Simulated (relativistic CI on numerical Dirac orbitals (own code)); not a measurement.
Level scheme of Pu+

Calculated at this level of theory: Dirac-Coulomb-Breit CI, separate exchange-only KLI orbitals for each configuration, QED by a radiative potential, valence Slater integrals scaled by 0.85, P86 correlation energy added to each configuration (own radial code, finite nucleus).

Configurations in the expansion (outside the closed core [Rn]): 5f6 7s, 5f5 7s2, 5f5 7s 6d, 5f6 6d, 5f4 7s2 6d, 5f7, 5f4 7s2 7p, 5f6 8s. Levels of other configurations are missing.

```csv
No.,Configuration,Term,J,E (eV),%,Next component (%),jj configuration (%)
1,5f5(6H°) 7s<7H°> 6d,8K°,7/2,0.0000,77,19 6I°,5f5/2^5 7s 6d3/2 (32)
2,5f5(6H°) 7s<7H°> 6d,8K°,9/2,0.2175,76,15 6I°,5f5/2^4 5f7/2 7s 6d3/2 (36)
3,5f6(7F) 7s,8F,1/2,0.4267,60,28 6D,5f5/2^6 7s (38)
4,5f5(6H°) 7s<7H°> 6d,8K°,11/2,0.4884,81,11 6I°,5f5/2^4 5f7/2 7s 6d3/2 (31)
5,5f5(6H°) 7s<7H°> 6d,8H°,3/2,0.5143,62,29 6G°,5f5/2^5 7s 6d3/2 (33)
6,5f5(6H°) 7s<7H°> 6d,8I°,5/2,0.6111,41,26 8H°,5f5/2^4 5f7/2 7s 6d3/2 (30)
7,5f6(7F) 7s,8F,3/2,0.6134,72,21 6D,5f5/2^5 5f7/2 7s (52)
8,5f5(6H°) 7s<7H°> 6d,8I°,5/2,0.6736,31,27 8H°,5f5/2^4 5f7/2 7s 6d3/2 (30)
9,5f5 7s2,6H°,5/2,0.7590,62,18 4G°,5f5/2^5 (37)
10,5f5(6H°) 7s<7H°> 6d,8I°,7/2,0.7709,46,23 8H°,5f5/2^4 5f7/2 7s 6d3/2 (32)
11,5f5(6H°) 7s<7H°> 6d,8K°,13/2,0.7799,86,7 6I°,5f5/2^3 5f7/2^2 7s 6d3/2 (34)
12,5f6(7F) 7s,8F,5/2,0.8211,81,12 6D,5f5/2^4 5f7/2^2 7s (54)
13,5f5(6H°) 7s<5H°> 6d,6K°,9/2,0.8425,61,16 4I°,5f5/2^4 5f7/2 7s 6d3/2 (32)
14,5f5(6H°) 7s<7H°> 6d,8F°,1/2,0.8710,66,18 6D°,5f5/2^5 7s 6d5/2 (29)
15,5f5(6H°) 7s<7H°> 6d,8F°,3/2,0.8880,54,19 6F°,5f5/2^5 7s 6d5/2 (27)
16,5f6(7F) 7s,6F,1/2,0.9073,59,28 4D,5f5/2^5 5f7/2 7s (46)
17,5f5(6H°) 7s<7H°> 6d,8H°,7/2,0.9114,46,26 8I°,5f5/2^4 5f7/2 7s 6d3/2 (42)
18,5f5(6H°) 7s<7H°> 6d,8F°,5/2,0.9578,40,19 6F°,5f5/2^3 5f7/2^2 7s 6d3/2 (19)
19,5f5(6H°) 7s<7H°> 6d,8I°,9/2,0.9923,37,26 8H°,5f5/2^4 5f7/2 7s 6d3/2 (30)
20,5f6(7F) 7s,8F,7/2,1.0220,85,6 6D,5f5/2^3 5f7/2^3 7s (40)
21,5f5(6H°) 7s<7H°> 6d,8K°,15/2,1.0709,87,4 6L°,5f5/2^3 5f7/2^2 7s 6d5/2 (28)
22,5f5 7s2,6H°,7/2,1.1168,72,11 4G°,5f5/2^4 5f7/2 (54)
23,5f5(6F°) 7s<7F°> 6d,8G°,1/2,1.1327,74,21 6F°,5f5/2^4 5f7/2 7s 6d3/2 (34)
24,5f5(6H°) 7s<5H°> 6d,6K°,11/2,1.1361,37,18 8I°,5f5/2^3 5f7/2^2 7s 6d3/2 (25)
25,5f5(6H°) 7s<7H°> 6d,8H°,9/2,1.1472,43,37 8I°,5f5/2^3 5f7/2^2 7s 6d3/2 (37)
26,5f6(7F) 7s,6F,3/2,1.1523,72,17 4D,5f5/2^4 5f7/2^2 7s (46)
27,5f5(6H°) 7s<7H°> 6d,8F°,7/2,1.1532,41,19 6F°,5f5/2^3 5f7/2^2 7s 6d3/2 (21)
28,5f5(6H°) 7s<5H°> 6d,6H°,5/2,1.1694,19,17 8G°,5f5/2^4 5f7/2 7s 6d3/2 (40)
29,5f5(6F°) 7s<7F°> 6d,8G°,3/2,1.1843,67,15 6F°,5f5/2^4 5f7/2 7s 6d3/2 (31)
30,5f6(7F) 7s,8F,9/2,1.2096,86,5 6F,5f5/2^3 5f7/2^3 7s (41)
```

Energies count from the lowest computed level; ° marks odd parity. Percentages are summed over parent terms; the parents shown are those of the largest component, closed shells are left out there, and <> holds an intermediate term. Filled j subshells are mostly left out of the jj labels.

The mean weight of the leading LS term, summed over parents, in these 30 levels is 61 %, and that of the leading jj configuration (from the same eigenvectors) 35 %, so LS coupling describes them better.

For a near-neutral ion this model can misplace configurations by up to about 10,000 cm⁻¹ (more where the count of f electrons changes) and terms by 10 to 25 % of their spread. Rates follow the energies as ν³ (E1, M1) or ν⁵ (E2), so they and the lifetimes can be off by large factors. The fine structure of a lone outer electron comes out too small, for d and f at times inverted, and misplaced configurations move strength between like terms. The computed lowest level isn't the tabulated ground level, which NIST ASD gives as 5f6 7s 8F1/2.

LS names give the leading component of a level, which can be under half, so a name can repeat, a term be missing and a line seem to break the LS rules.

Cost: the calculation behind this needed 27 s of wall time on one thread (processor not recorded).
